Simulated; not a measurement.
C₆H₂₁AlN₂⁺, that is Al(NMe3)2H3 with one electron fewer. Total charge 1; doublet. Geometry PBE-D4/def2-SVP, that of the neutral singlet; atoms count from 1.

```xyz
30

Al    0.000   -0.001    0.000
N     0.593   -0.258    2.128
C    -0.562   -0.795    2.861
C     1.725   -1.195    2.176
C     0.981    1.059    2.655
H    -0.330   -0.944    3.942
H    -0.859   -1.763    2.415
H    -1.414   -0.094    2.764
H     1.419   -2.159    1.727
H     2.563   -0.785    1.579
H     2.070   -1.369    3.222
H     1.819    1.461    2.053
H     0.124    1.754    2.565
H     1.293    0.997    3.724
N    -0.593    0.257   -2.128
C    -2.002   -0.140   -2.259
C    -0.413    1.673   -2.483
C     0.272   -0.602   -2.950
H    -2.361   -0.035   -3.310
H    -2.623    0.494   -1.597
H    -2.116   -1.193   -1.938
H    -1.036    2.298   -1.815
H     0.647    1.955   -2.332
H    -0.699    1.869   -3.543
H     1.329   -0.314   -2.792
H     0.149   -1.655   -2.630
H     0.025   -0.515   -4.034
H    -1.168    1.052    0.453
H    -0.333   -1.600   -0.100
H     1.502    0.547   -0.352
```

Question: Estimate the Mulliken populations of the heavy atoms from the PBE0/def2-TZVP orbitals of the program.

Answer: 
| atom | charge (e) | spin (α − β) |
| --- | --- | --- |
| Al1 | 0.05 | -0.03 |
| N2 | -0.03 | 0.30 |
| C3 | -0.33 | 0.00 |
| C4 | -0.33 | 0.00 |
| C5 | -0.33 | 0.00 |
| N15 | -0.03 | 0.30 |
| C16 | -0.33 | 0.00 |
| C17 | -0.33 | 0.00 |
| C18 | -0.33 | 0.00 |
Mulliken values and Mayer orders depend strongly on the basis.

Question: Where does the spin sit?

Answer: Summed by element: Al -0.03, N 0.59, C 0.01, H 0.42, of 1 unpaired in all. Largest on single atoms: N2 0.30, N15 0.30, H28 0.08.

Question: And the Mayer bond orders between bonded heavy atoms (over 0.3)?

Answer: Al1–N2 0.49 (2.22 Å); Al1–N15 0.49 (2.22 Å); N2–C3 0.94 (1.47 Å); N2–C4 0.94 (1.47 Å); N2–C5 0.94 (1.47 Å); N15–C16 0.94 (1.47 Å); N15–C17 0.94 (1.47 Å); N15–C18 0.94 (1.47 Å).
